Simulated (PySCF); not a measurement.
B(Cl)(vinyl)(NH2) (C2H5BClN), SMILES NB(Cl)C=C. Heavy atoms are numbered as in [B:1]([Cl:2])([CH:3]=[CH2:4])[NH2:8]. Hydrogens are named by the atom that carries them.

Geometry: PBE0-D3(BJ)/def2-SVP. This is a generated structure with no PubChem entry under its InChIKey; it may be hypothetical. The values are those of a single conformer.

These are M06-2X/def2-TZVP (PySCF) values and carry that method's errors.

ESP charges are fitted to the potential on shells at 1.4 to 2.0 van der Waals radii. Atomic charges (e), one atom of each kind:

```tsv
atom	meta-Löwdin	Löwdin	ESP fit	IAO
B1	0.18	-1.04	0.38	0.25
Cl2	-0.15	0.51	-0.20	-0.15
C3 (CH)	-0.21	-0.15	-0.21	-0.28
C4 (CH2)	-0.21	-0.16	-0.35	-0.26
H on C3	0.12	0.16	0.14	0.15
H on C4	0.12	0.12	0.17	0.15
N8 (NH2)	-0.46	0.06	-0.87	-0.57
H on N8	0.25	0.19	0.38	0.29
```

Question: Give the Mayer and Wiberg (Löwdin basis) orders of the bonds. (An estimate is asked for; the answer gives what the named calculation found.)

Answer: 
| bond | Mayer | Wiberg |
|---|---|---|
| B1–Cl2 | 1.22 | 2.01 |
| B1–C3 | 1.03 | 1.21 |
| C3–C4 | 1.83 | 2.12 |
| B1–N8 | 1.38 | 1.87 |
